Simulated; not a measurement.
Reactions of C$_{2}$H$_{8}$BNO, SMILES `CCB(N)O`.

Calculated with an electronic-structure code (gas phase, PBE0-D4/def2-TZVP geometries, no zero-point term in ΔE). CBS: MP2 limit from def2 TZ/QZ plus the TZ coupled-cluster correction, frozen cores. This one scheme is used for every species. Triplets are unrestricted, without spin–orbit coupling. Elements past krypton have def2 core potentials. For Br, Hf, Se, Sn outer-core shells are correlated without core-valence functions, which leaves a few kJ/mol of doubt a bond. Scalar relativity is left out up to krypton. One conformer a species, not always the lowest. Close contacts that the SMILES don't draw, and that count in the energies: H···Hf 2.67 Å in `CC[Se][Hf]([Cl])([Cl])[Cl]`.

```json
{"reaction": "`CCB(N)O` + `[SH][SnH2][Cl]` → `C[S][SnH2][Cl]` + `CB(N)O`", "CCSD(T)/CBS(def2) (eV)": "?"}
{"reaction": "`CCB(N)O` + H₂S → `CCB(O)S` + NH₃", "CCSD(T)/CBS(def2) (eV)": "0.30"}
{"reaction": "`CCB(N)O` + `BB(C)O` → `BB(C)OC` + `CB(N)O`", "CCSD(T)/CBS(def2) (eV)": "0.36"}
{"reaction": "`CCB(N)O` → `[CH2]` (triplet) + `CB(N)O`", "CCSD(T)/CBS(def2) (eV)": "?"}
{"reaction": "`CCB(N)O` + H₂O → `CCB(O)O` + NH₃", "CCSD(T)/CBS(def2) (eV)": "?"}
{"reaction": "`CCB(N)O` → `CBNCO`", "CCSD(T)/CBS(def2) (eV)": "1.96"}
{"reaction": "`CCB(N)O` + `[Cl][Hf]([Cl])([Cl])[SeH]` → `CC[Se][Hf]([Cl])([Cl])[Cl]` + `NBO`", "CCSD(T)/CBS(def2) (eV)": "0.24"}
{"reaction": "`CCB(N)O` + HBr → `CCB(O)Br` + NH₃", "CCSD(T)/CBS(def2) (eV)": "0.16"}
{"reaction": "`CCB(N)O` + `F[SiH]1C=N1` → `CC[Si]1(F)C=N1` + `NBO`", "CCSD(T)/CBS(def2) (eV)": "-0.18"}
```

Q: Fill in the missing values. (Estimate.)

A: Computed: `CCB(N)O` + `[SH][SnH2][Cl]` → `C[S][SnH2][Cl]` + `CB(N)O`: -0.04 eV; `CCB(N)O` → `[CH2]` (triplet) + `CB(N)O`: +4.35 eV; `CCB(N)O` + H₂O → `CCB(O)O` + NH₃: -0.32 eV.

Largest T1 diagnostic: 0.014, for `F[SiH]1C=N1`.

Wall times of runs on species here (2 to 13 atoms): PBE0-D4/def2-TZVP relaxation (20 runs), 0.6 s to 2.3 min each on 2 to 4 threads, plus one NVIDIA H100 GPU for one of the runs; PBE0-D4/def2-TZVP vibrational analysis (18 runs), 0.8 s to 5.9 min each on 2 to 4 threads, plus one NVIDIA H100 GPU for one of the runs. They ran on various AMD EPYC, Arm Neoverse and Intel Xeon processors (where recorded). Some hosts and some GPUs were shared with other jobs. The program was a development build.
